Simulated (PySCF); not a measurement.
Compound: C₅H₂NO₂ (charge -1).
Numbering: `[N:1]#[C:2][C:3]#[C:4][CH2:5][C:6](=[O:7])[O-:8]` (hydrogens: H9, H10 on C5)

Structure used (GFN2-xTB), in Å, numbered top down from 1:
```
atom  x, y, z in Å
N1     3.8048    1.2140   -0.8712
C2     2.7561    0.8959   -0.4936
C3     1.5465    0.5330   -0.0291
C4     0.4762    0.2240    0.4702
C5    -0.7882   -0.1586    0.9367
C6    -1.7230   -0.6930   -0.3587
O7    -1.6242   -1.8917   -0.5506
O8    -2.3747    0.1996   -0.8708
H9    -1.3339    0.6797    1.3715
H10   -0.7308   -0.9983    1.6305
```

Computed with PySCF, TDDFT PBE0/def2-SVPD, vertical, gas phase, core orbitals frozen in the response.

Kohn–Sham orbitals with the atoms that hold most of them (Löwdin shares over 4%, at most four atoms; ? is withheld):

| orbital | ε (eV) | atoms |
| --- | --- | --- |
| HOMO-3 | -4.51 | C3 28%, C4 27%, N1 19%, C2 11% |
| HOMO-2 | -3.34 | O7 43%, O8 43%, C6 12% |
| HOMO-1 | -2.94 | ? |
| HOMO | -2.50 | ? |
| LUMO | ? | N1 25%, C4 24%, C2 21%, C3 17% |
| LUMO+1 | 2.57 | C4 23%, N1 23%, C2 19%, C3 16% |
| LUMO+2 | 3.97 | C2 19%, C4 19%, C3 16%, C5 15% |

Give the leading atoms of the HOMO.

O7 (bonded to C) 25%; O8 (bonded to C) 25%; C5 (bonded to 2 C and 2 H) 18%; C6 (bonded to C and 2 O) 9%. By element: oxygen 50%, carbon 27% or more.

Which atoms hold the HOMO-1, and with what shares?

O8 (bonded to C) 44%; O7 (bonded to C) 44%; C6 (bonded to C and 2 O) 6%. By element: oxygen 87%, carbon 6% or more.

What is the LUMO energy, and the HOMO–LUMO gap?

ε(LUMO) = 2.50 eV; the gap is 5.00 eV (0.1839 hartree).

How does S1 compare with the orbital gap of 5.00 eV?

S1 is at 3.72 eV (f = 0.0001), 1.28 eV below the gap, made of HOMO→LUMO (97%). Without the coupling terms of the response equations the lowest excitation would equal the gap.

Give energy, strength and leading configuration of S1, S2, S3, S4, S5 and S6, and follow the Löwdin shares of the leading atoms from the occupied to the empty orbital.

- S1 (3.72 eV, f 0.0001), HOMO→LUMO (97%): O7 25% → at most 13%, O8 25% → at most 13%, N1 at most 10% → 25%, C4 at most 10% → 24%
- S2 (4.29 eV, f 0.180), HOMO→LUMO+1 (77%): O7 25% → at most 16%, O8 25% → at most 16%, C4 at most 10% → 23%, N1 at most 10% → 23%
- S3 (4.49 eV, f 0.0025), HOMO-1→LUMO+1 (97%): O8 44% → at most 16%, O7 44% → at most 16%, C4 at most 4% → 23%, N1 at most 4% → 23%
- S4 (4.57 eV, f 0.041), HOMO-1→LUMO (90%): O8 44% → at most 13%, O7 44% → at most 13%, N1 at most 4% → 25%, C4 at most 4% → 24%
- S5 (4.85 eV, f 0.0010), HOMO-2→LUMO+1 (91%): O7 43% → at most 16%, O8 43% → at most 16%, C4 at most 3% → 23%, N1 at most 3% → 23%
- S6 (5.01 eV, f 0.053), HOMO-2→LUMO (93%): O7 43% → at most 13%, O8 43% → at most 13%, N1 at most 3% → 25%, C4 at most 3% → 24%

One conformer stands for the species.

The TDDFT PBE0/def2-SVPD run behind this (10 atoms in its input) took 20 s of wall time on one thread of Arm Neoverse V2, with a peak memory of 0.77 GiB. The host was shared, so the time is rough.
